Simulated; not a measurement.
`F[Si](F)(F)[SiH](Cl)Cl` + CH₃OH → `CO[SiH](Cl)Cl` + `F[SiH](F)F` at 298.15 K and 1 bar (cleavage of the Si–Si bond).

Program: an electronic-structure code. Geometries: PBE0-D4/def2-TZVP. ΔE: electronic, gas phase. CBS: MP2 limit from def2 TZ/QZ plus the TZ coupled-cluster correction, frozen cores. This one scheme is used for every species. Each species was taken in one conformer, which may not be the lowest.

```csv
species,CCSD(T)/CBS energy (Eh),H − E (kJ/mol),S (J/(mol·K))
`F[Si](F)(F)[SiH](Cl)Cl`,-1798.00739,85.9,416.8
CH₃OH,-115.61712,146.3,238.2
`CO[SiH](Cl)Cl`,-1324.41131,166.5,360.8
`F[SiH](F)F`,-589.26725,60.9,277.9
```

H − E and S are ideal-gas, rigid-rotor, harmonic terms from PBE0-D4/def2-TZVP, for one conformer and one mirror image of each species. 1 Eh = 2625.50 kJ/mol, R = 8.31446 J/(mol·K).

Problem. By hand: ΔE, ΔH, ΔS and ΔG.

Solution. ΔE = (-1324.41131) + (-589.26725) − (-1798.00739) − (-115.61712) = -0.05405 Eh = -141.9 kJ/mol. Δ(H − E) = 166.5 + 60.9 − 85.9 − 146.3 = -4.8, so ΔH = -146.7 kJ/mol. ΔS = 360.8 + 277.9 − 416.8 − 238.2 = -16.3 J/(mol·K). ΔG = -146.7 − 298.15 × (-16.3)/1000 = -141.8 kJ/mol.

Problem. By hand: the equilibrium constant, and the temperature at which ΔG would vanish if ΔH and ΔS stayed fixed.

Solution. log₁₀ K = −ΔG/(RT ln 10) = 24.8. ΔG = 0 at ΔH/ΔS = 9000 K, far beyond where these terms or the molecules hold.

ΔH outweighs TΔS. A doubt of 5 kJ/mol in ΔE shifts log₁₀ K by 0.9 here. Other conformers and mirror images would add mixing entropy, several J/(mol·K) or more a flexible species. Modes under 60 cm⁻¹, often nearly free rotors, make the harmonic entropy too high. These are equilibria of isolated gas molecules and say nothing of rates. Largest T1 diagnostic: 0.012 (customary marks: 0.02 for closed shells, 0.045 for open ones).

Wall-clock times of runs on species here (5 to 9 atoms): PBE0-D4/def2-TZVP relaxation (4 runs), 6 to 27 s each on 2 to 4 threads, plus one NVIDIA H100 GPU for one of the runs; PBE0-D4/def2-TZVP vibrational analysis (4 runs), 29 s to 2.3 min each on 2 to 4 threads, plus one NVIDIA H100 GPU for one of the runs. They ran on AMD EPYC 7R13 or Arm Neoverse V1 (where recorded). Some hosts and some GPUs were shared with other jobs. The program was a development build.
